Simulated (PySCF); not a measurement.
From one molecule to another.

First species: C₈H₁₀Ge.
SMILES: `C#[C][Ge@@H]1[CH2]C=C[C@@H]1C=C`

Second species: Hf(C5H4NH2)Cl3, C5H6Cl3HfN (singlet state).
Structure used (PBE0-D3(BJ)/def2-SVP), in Å, numbered top down from 1:
```
atom  x, y, z in Å
Hf1    0.5064    0.0323   -1.4126
C2    -0.8631   -0.0418    0.6981
N3    -2.2149   -0.0961    0.4925
C4     0.0276   -1.1514    0.7050
C5     1.3580   -0.6534    0.8078
C6     1.2989    0.7522    0.8165
C7    -0.0687    1.1384    0.7187
H8    -2.7656    0.7335    0.6566
H9    -2.6890   -0.9793    0.6107
H10   -0.2633   -2.1995    0.6627
H11    2.2632   -1.2583    0.8385
H12    2.1504    1.4303    0.8562
H13   -0.4475    2.1586    0.6888
Cl14   2.7199    0.0354   -2.2308
Cl15  -0.5281    1.9086   -2.4156
Cl16  -0.5186   -1.8433   -2.4268
```

Levels: B3LYP/def2-SVPD for HOMO energy, LUMO energy, HOMO–LUMO gap and static isotropic polarisability; TDDFT B3LYP/def2-SVPD for lowest singlet excitation; TDA B3LYP/def2-SVPD for lowest triplet excitation (Tamm–Dancoff); ΔSCF B3LYP/def2-SVPD for vertical ionisation energy. Geometries: PBE0-D3(BJ)/def2-SVP. Each species is one conformer at its optimised geometry, gas phase (atoms past krypton carry core potentials, spin–orbit coupling is left out); the electronic structure was computed with PySCF and density fitting.

Q: Which of the two has the higher static isotropic polarisability, and by how much?

A: The second: 141.8 au against 122.9 au, a difference of 18.9 au.

Q: Which has the higher T1 energy?

A: The first: 4.17 eV against 3.45 eV, a difference of 0.72 eV.

Q: Which of the two has the higher LUMO energy, and by how much?

A: The first: -0.39 eV against -1.83 eV, a difference of 1.44 eV.

Q: Which of the two has the higher HOMO–LUMO gap, and by how much?

A: The first: 6.31 eV against 4.72 eV, a difference of 1.59 eV.

Q: Which of the two has the higher HOMO energy, and by how much?

A: The second: -6.55 eV against -6.70 eV, a difference of 0.15 eV.

Q: Which has the higher S1 energy?

A: The first: 5.66 eV against 3.80 eV, a difference of 1.86 eV.

Q: Which of the two has the higher vertical ionisation energy, and by how much?

A: The first: 8.53 eV against 8.35 eV, a difference of 0.18 eV.

On the first: The polarisability is 18.21 Å³ as a volume (1 au = 0.148185 Å³), or 1.37 au for each of the 90 electrons. The ΔSCF ionisation energy exceeds −ε(HOMO) by 1.83 eV with B3LYP. Relativistic effects, spin–orbit coupling among them, are left out although an element past zinc is present.

On the second: The principal polarisabilities are 135.7, 136.5 and 153.2 au; their mean is the isotropic value. The polarisability is 21.01 Å³ as a volume (1 au = 0.148185 Å³). Atoms past krypton carry effective core potentials; spin–orbit coupling is left out.

Time and hardware: of two timed runs behind this (TDDFT B3LYP/def2-SVPD; inputs of 16 to 19 atoms), the shorter took 7.8 min of wall time and the longer 7.9 min, on one thread of Arm Neoverse V1. The hosts were shared with other jobs, which can slow a run.
